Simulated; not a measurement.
Program: an electronic-structure code.

input.yaml

```yaml
crystal:
  periodic: [false, false, false]
  atoms:
    - { symbol: O, position_ang: [-0.536193, -1.324105, 0.116867] }
    - { symbol: Ge, position_ang: [0.36576, 0.198013, 0.140578] }
    - { symbol: Br, position_ang: [-1.109518, 1.96912, -0.079092] }
    - { symbol: H, position_ang: [-1.024502, -1.465005, -0.701531] }
    - { symbol: H, position_ang: [1.334553, 0.295499, -1.046056] }
    - { symbol: H, position_ang: [1.012, 0.262477, 1.522935] }
basis:
  gaussian: { orbitals: def2-mTZVP }
hamiltonian:
  xc: pbe0
  dispersion: d4
neb:
  order_check: false
  images: 3
  f_tol: 0.05
  max_iterations: 8
  climbing: false
  final_atoms:
    - { symbol: O, position: [0.05801717, -1.04921021, 0.46527646] }
    - { symbol: Ge, position: [1.06448828, 0.86019718, -0.06102474] }
    - { symbol: Br, position: [-1.17171542, 1.78575405, -0.29438173] }
    - { symbol: H, position: [-0.78379953, -0.94939784, -0.00895445] }
    - { symbol: H, position: [1.05722882, 0.28191733, -1.54807341] }
    - { symbol: H, position: [-0.18211933, -0.99326151, 1.40085887] }
  initial_path: idpp
```

Run as:

```bash
$ dft run input.yaml --threads 2 --pin off --max-ram 3072MiB --backend cpu --events-out ev --progress --plain --runs-dir out
```

Question: Does this input run?

Answer: The input was rejected before any iteration.

```
Error: 6 input errors — fix all and re-run
  1. invalid value for `neb.final_atoms`: atom 0 takes position alone, and under basis.gaussian position_ang alone
  2. invalid value for `neb.final_atoms`: atom 1 takes position alone, and under basis.gaussian position_ang alone
  3. invalid value for `neb.final_atoms`: atom 2 takes position alone, and under basis.gaussian position_ang alone
  4. invalid value for `neb.final_atoms`: atom 3 takes position alone, and under basis.gaussian position_ang alone
  5. invalid value for `neb.final_atoms`: atom 4 takes position alone, and under basis.gaussian position_ang alone
  6. invalid value for `neb.final_atoms`: atom 5 takes position alone, and under basis.gaussian position_ang alone
```

Run time: the PBE0-D4/def2-mTZVP path search behind this (6 atoms in its input) lasted 0.03 s of wall time on 2 threads of Intel Xeon Platinum 8175M (Skylake/Cascade Lake). The host was shared with other jobs. The program was a development build.
